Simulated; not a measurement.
Values are calculated unless marked as measured or tabulated.
Fe3+, 23 electrons, occupied as [Ar] 3d5 (the NIST ground configuration).

Level of theory: non-relativistic Kohn-Sham, PBE, spin-unpolarised, spherical densities, point nucleus (a radial shooting solver on a logarithmic mesh with Libxc functionals).

Energy parts (Ry):
| part | energy |
|---|---|
| total | -2522.25217 |
| kinetic | 2520.38551 |
| electron-nucleus | -5938.80366 |
| Hartree | 1004.41576 |
| exchange-correlation | -108.24979 |

Orbitals (lengths in bohr, moments of r in powers of bohr; <r^-3> diverges for s and p1/2):
| orbital | occ. | eigenvalue (Ry) | <r> | <r^-3> |
|---|---|---|---|---|
| 1s | 2 | -512.3745 | 0.05915 | - |
| 2s | 2 | -62.06814 | 0.2700 | - |
| 2p | 6 | -53.94499 | 0.2367 | 463.4 |
| 3s | 2 | -9.48318 | 0.8126 | - |
| 3p | 6 | -7.09240 | 0.8481 | 58.82 |
| 3d | 5 | -3.19520 | 0.9854 | 5.725 |

The highest occupied level is 3d at -43.473 eV. Summed over all electrons, <r^2> = 13.29 bohr^2, which gives a Langevin (diamagnetic) susceptibility term of -10.5 x 10^-6 cm^3/mol. The electron density at the nucleus is 1.192e+04 e/bohr^3.

Timing: the calculation behind this took 0.06 s of wall time on one thread (processor not recorded).
